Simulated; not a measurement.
Family: paddlewheels M2(formate)4. Gas-phase values, no solvent. Each species was relaxed from one start; no search for lower structures was made at this level. Multiplicities of some members were assumed. In the def2 sets, heavy atoms carry core potentials.

Computed with PBE-D3(BJ)/def2-TZVP // r2SCAN-D4/def2-SVP. All candidates: neutral, multiplicity 1.

```
Property                                  Value
--------------------------------------  -------
vertical ionisation energy (Delta-SCF)  9.07 eV
HOMO–LUMO gap                           5.23 eV
dipole moment                            0.00 D
```

Problem. Identify which member has these values.
A) MoW(HCO2)4
B) Zn2(HCO2)4
C) Mo2(HCO2)4
D) W2(HCO2)4

Solution. B, Zn2(HCO2)4. The others give W2(HCO2)4: 6.79 eV, 2.64 eV, 0.00 D; Mo2(HCO2)4: 7.29 eV, 2.36 eV, 0.00 D; MoW(HCO2)4: 7.01 eV, 2.48 eV, 0.21 D
